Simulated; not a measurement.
Q: Cm4+, configuration [Rn] 5f6. Calculated with a radial shooting solver on a logarithmic mesh with Libxc functionals: scalar-relativistic Kohn-Sham, Slater X-alpha with alpha = 0.75, spin-polarised, spherical densities, finite nucleus; open shells are filled with parallel spins first (spin-orbit coupling, left out, can overturn this in heavy ions); Fermi nuclear charge, rms radius 5.8153 fm. Some entries of the table are withheld. Estimate them.

| orbital | occ. | eigenvalue (eV) | <r^2> (bohr^2) | <1/r> (bohr^-1) |
|---|---|---|---|---|
| 1s down | 1 | -128789.0 | 0.0002318 | 132.5 |
| 1s up | 1 | -128789.0 | 0.0002318 | 132.5 |
| 2s up | 1 | -24541.84 | 0.003440 | 31.29 |
| 2s down | 1 | -24541.79 | 0.003440 | 31.29 |
| 2p up | 3 | -20106.15 | 0.003145 | 25.53 |
| 2p down | 3 | -20106.11 | 0.003145 | 25.53 |
| 3s up | 1 | -6321.769 | 0.02203 | 11.49 |
| 3s down | 1 | -6320.880 | 0.02203 | 11.50 |
| 3p up | 3 | -5101.965 | 0.02401 | 9.887 |
| 3p down | 3 | -5101.040 | 0.02400 | 9.888 |
| 3d up | 5 | -4108.117 | 0.02005 | 9.128 |
| 3d down | 5 | -4107.370 | 0.02005 | 9.128 |
| 4s up | 1 | -1686.071 | 0.1006 | 5.037 |
| 4s down | 1 | -1685.411 | 0.1006 | 5.036 |
| 4p up | 3 | -1287.644 | 0.1187 | 4.383 |
| 4p down | 3 | -1287.026 | 0.1187 | 4.382 |
| 4d up | 5 | -909.6007 | 0.1287 | 3.959 |
| 4d down | 5 | -908.9161 | 0.1286 | 3.960 |
| 4f up | 7 | -517.5821 | 0.1243 | 3.623 |
| 4f down | 7 | -516.6259 | 0.1241 | 3.624 |
| 5s up | 1 | -418.3127 | 0.4189 | 2.309 |
| 5s down | 1 | -415.1812 | 0.4167 | 2.317 |
| 5p up | 3 | -292.0234 | 0.5352 | 1.980 |
| 5p down | 3 | -288.1035 | 0.5318 | 1.989 |
| 5d up | 5 | (1) | 0.7260 | 1.660 |
| 5d down | 5 | (2) | 0.7221 | 1.668 |
| 6s up | 1 | -97.2389 | (3) | 1.013 |
| 6s down | 1 | -92.9515 | (4) | 0.9997 |
| 6p up | 3 | -65.0106 | 2.796 | 0.8195 |
| 6p down | 3 | -61.7702 | 2.905 | 0.8007 |
| 5f up | 6 | -48.8822 | 1.500 | 1.160 |
| 5f down | 0 | -44.2639 | 1.577 | 1.145 |

A: 
(1) 5d up eigenvalue (eV): -165.1741
(2) 5d down eigenvalue (eV): -160.5855
(3) 6s up <r^2> (bohr^2): 1.913
(4) 6s down <r^2> (bohr^2): 1.956

Run time: the run behind this took 0.3 s on one thread (processor not recorded).
